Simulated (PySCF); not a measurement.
Intended: H6BN, charge +1, doublet, at a GFN2-xTB geometry (a state made from the parent by changing its charge; the spin is typed, not shown lowest), DF-MP2/def2-SVP (PySCF).

The PySCF input:
```python
from pyscf import gto, scf, mp

mol = gto.M(
    atom='''
B    -0.850512    0.065252   -0.062168
N     0.703578   -0.080090    0.024273
H    -1.309547   -0.646287   -0.872303
H    -1.204596    1.221323   -0.094254
H    -1.376036    0.055122    1.027156
H     0.953319   -1.049404    0.243907
H     1.138261    0.527652    0.722744
H     1.126108    0.125969   -0.886324
''',
    basis='def2-svp',
    charge=1,
    spin=1,
    verbose=3,
)

mf = scf.UHF(mol)
mf = mf.density_fit(auxbasis='def2-universal-jkfit')
mf.kernel()

pt = mp.MP2(mf, frozen=2)
pt.kernel()
print('E(MP2) = %.10f' % pt.e_corr)
```

Output, abridged:

```
converged SCF energy = -82.234963180312  <S^2> = 0.76261212  2S+1 = 2.0125726
E(DFUMP2) = -82.5079344366114  E_corr = -0.272971256299436
E(SCS-DFUMP2) = -82.5135429794252  E_corr = -0.278579799113253
E(MP2) = -0.2729712563
```

Question: Find the mistake and give the fix.

Answer: pt.e_corr was printed as the total energy. The run ends without an error and prints the correlation energy, -0.27297 Eh, under the name of the total, which is -82.50793 Eh. Mend: pt.e_tot.
```diff
 pt.kernel()
-print('E(MP2) = %.10f' % pt.e_corr)
+print('E(MP2) = %.10f' % pt.e_tot)
```
